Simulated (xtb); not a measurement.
xtb input (GFN2-xTB) for RbI in the triplet state (`--uhf 2`), not its ionic closed-shell singlet ground state. In this state the optimisation ends at a barely bound pair of nearly neutral atoms:

```bash
xtb mol.xyz --gfn 2 --ohess tight --chrg 0 --uhf 2
```
mol.xyz:
```
2

Rb    -1.05169147    -0.78106355    -0.90020928
I      1.07617238     0.75844773     0.94149656
```

Output:

```
-----------------------------------------------------------
     |                   =====================                   |
     |                           x T B                           |
     |                   =====================                   |
     |                         S. Grimme                         |
     |          Mulliken Center for Theoretical Chemistry        |
     |                    University of Bonn                     |
      -----------------------------------------------------------

   xtb is free software: you can redistribute it and/or modify it under
   the terms of the GNU Lesser General Public License as published by
   the Free Software Foundation, either version 3 of the License, or
   (at your option) any later version.

   xtb is distributed in the hope that it will be useful,
   but WITHOUT ANY WARRANTY; without even the implied warranty of
   MERCHANTABILITY or FITNESS FOR A PARTICULAR PURPOSE.  See the
   GNU Lesser General Public License for more details.

   Cite this work as:
   * C. Bannwarth, E. Caldeweyher, S. Ehlert, A. Hansen, P. Pracht,
     J. Seibert, S. Spicher, S. Grimme, WIREs Comput. Mol. Sci., 2020, 11,
     e01493. DOI: 10.1002/wcms.1493

   for GFN2-xTB:
   * C. Bannwarth, S. Ehlert and S. Grimme., J. Chem. Theory Comput., 2019,
     15, 1652-1671. DOI: 10.1021/acs.jctc.8b01176
   for GFN1-xTB:
   * S. Grimme, C. Bannwarth, P. Shushkov, J. Chem. Theory Comput., 2017,
     13, 1989-2009. DOI: 10.1021/acs.jctc.7b00118
   for GFN0-xTB:
   * P. Pracht, E. Caldeweyher, S. Ehlert, S. Grimme, ChemRxiv, 2019, preprint.
     DOI: 10.26434/chemrxiv.8326202.v1
   for GFN-FF:
   * S. Spicher and S. Grimme, Angew. Chem. Int. Ed., 2020, 59, 15665-15673.
     DOI: 10.1002/anie.202004239

   for ALPB and GBSA implicit solvation:
   * S. Ehlert, M. Stahn, S. Spicher, S. Grimme, J. Chem. Theory Comput.,
     2021, 17, 4250-4261. DOI: 10.1021/acs.jctc.1c00471

   for ddCOSMO and CPCM-X implicit solvation:
   * M. Stahn, S. Ehlert, S. Grimme, J. Phys. Chem. A,
     2023, XX, XXXX-XXXX. DOI: 10.1021/acs.jpca.3c04382

   for DFT-D4:
   * E. Caldeweyher, C. Bannwarth and S. Grimme, J. Chem. Phys., 2017,
     147, 034112. DOI: 10.1063/1.4993215
   * E. Caldeweyher, S. Ehlert, A. Hansen, H. Neugebauer, S. Spicher,
     C. Bannwarth and S. Grimme, J. Chem. Phys., 2019, 150, 154122.
     DOI: 10.1063/1.5090222
   * E. Caldeweyher, J.-M. Mewes, S. Ehlert and S. Grimme, Phys. Chem. Chem. Phys.
     2020, 22, 8499-8512. DOI: 10.1039/D0CP00502A

   for sTDA-xTB:
   * S. Grimme and C. Bannwarth, J. Chem. Phys., 2016, 145, 054103.
     DOI: 10.1063/1.4959605

   in the mass-spec context:
   * V. Asgeirsson, C. Bauer and S. Grimme, Chem. Sci., 2017, 8, 4879.
[...]

Wiberg/Mayer (AO) data.
largest (>0.10) Wiberg bond orders for each atom

 ---------------------------------------------------------------------------
     #   Z sym  total        # sym  WBO       # sym  WBO       # sym  WBO
 ---------------------------------------------------------------------------
     1  37 Rb   0.000
     2  53 I    0.000
 ---------------------------------------------------------------------------

molecular dipole:
                 x           y           z       tot (Debye)
 q only:        0.007       0.005       0.006
   full:        0.220       0.159       0.190       0.843
molecular quadrupole (traceless):
                xx          xy          yy          xz          yz          zz
 q only:        0.000      -0.000      -0.001       0.001       0.000       0.000
  q+dip:       -0.546      -1.649       0.514      -1.952      -1.423       0.032
   full:       -0.554      -1.673       0.522      -1.980      -1.444       0.033

           -------------------------------------------------
Molecule has the following symmetry elements: (Cinf) (sigma)
It seems to be the Cinfv point group
          |                Geometry Summary                 |
           -------------------------------------------------

      molecular mass/u    :      212.3721355
   center of mass at/Å    :        0.3883615       0.2608127       0.3461794
  moments of inertia/u·Å² :        0.0000000E+00   0.1725168E+04   0.1725168E+04
rotational constants/cm⁻¹ :             Infinity   0.9771589E-02   0.9771589E-02

           -------------------------------------------------
          |               Frequency Printout                |
           -------------------------------------------------
 vibrational frequencies (cm⁻¹)
eigval :        0.00     0.00     0.00     0.00     0.00    18.42
 reduced masses (amu)
   1:102.14   2:102.14   3:110.23   4:110.23   5:110.23   6:102.14
 IR intensities (km·mol⁻¹)
   1:  0.02   2:  0.02   3:  0.00   4:  0.00   5:  0.00   6:  1.49
 Raman intensities (Ä⁴*amu⁻¹)
   1:  0.00   2:  0.00   3:  0.00   4:  0.00   5:  0.00   6:  0.00
 output can be read by thermo (or use thermo option).
 writing <g98.out> molden fake output.
 recommended (thermochemical) frequency scaling factor: 1.0
           -------------------------------------------------
          |             Thermodynamic Functions             |
           -------------------------------------------------

cin symmetry found (for desy threshold:  0.10E+00) used in thermo

          ...................................................
          :                      SETUP                      :
          :.................................................:
          :  # frequencies                           1      :
          :  # imaginary freq.                       0      :
          :  linear?                              true      :
          :  only rotor calc.                    false      :
          :  symmetry                              cin      :
          :  rotational number                       1      :
          :  scaling factor                  1.0000000      :
          :  rotor cutoff                   50.0000000 cm⁻¹ :
          :  imag. cutoff                  -20.0000000 cm⁻¹ :
          :.................................................:

    mode    ω/cm⁻¹     T·S(HO)/kcal·mol⁻¹    T·S(FR)/kcal·mol⁻¹   T·S(vib)
   ------------------------------------------------------------------------
       1     18.42    -2.02674 (  1.81%)    -1.35215 ( 98.19%)    -1.36435
   ------------------------------------------------------------------------

   temp. (K)  partition function   enthalpy   heat capacity  entropy
                                   cal/mol     cal/K/mol   cal/K/mol   J/K/mol
 298.15  VIB   11.8                  566.559      1.012      4.576
         ROT  0.212E+05              592.502      1.987     21.784
         INT  0.249E+06             1159.061      2.999     26.361
         TR   0.299E+28             1481.254      4.968     41.944
         TOT                        2640.3149     7.9670    68.3047   285.7868

       T/K    H(0)-H(T)+PV         H(T)/Eh          T*S/Eh         G(T)/Eh
   ------------------------------------------------------------------------
    298.15    0.420761E-02    0.424957E-02    0.324538E-01   -0.282042E-01
   ------------------------------------------------------------------------

         :::::::::::::::::::::::::::::::::::::::::::::::::::::
         ::                  THERMODYNAMIC                  ::
         :::::::::::::::::::::::::::::::::::::::::::::::::::::
         :: total free energy          -3.968939548949 Eh   ::
         ::.................................................::
         :: total energy               -3.940735356491 Eh   ::
         :: zero point energy           0.000041961840 Eh   ::
         :: G(RRHO) w/o ZPVE           -0.028246154299 Eh   ::
         :: G(RRHO) contrib.           -0.028204192458 Eh   ::
         :::::::::::::::::::::::::::::::::::::::::::::::::::::

optimized geometry written to: xtbopt.xyz

           -------------------------------------------------
          | TOTAL ENERGY               -3.940735356491 Eh   |
Note: The following floating-point exceptions are signalling: IEEE_DIVIDE_BY_ZERO IEEE_UNDERFLOW_FLAG IEEE_DENORMAL
normal termination of xtb
          | TOTAL ENTHALPY             -3.936485785059 Eh   |
          | TOTAL FREE ENERGY          -3.968939548949 Eh   |
          | GRADIENT NORM               0.000057142661 Eh/α |
          | HOMO-LUMO GAP               2.940869418244 eV   |
           -------------------------------------------------

------------------------------------------------------------------------
------------------------------------------------------------------------
 total:
 SCF:
 ANC optimizer:
 analytical hessian:
```
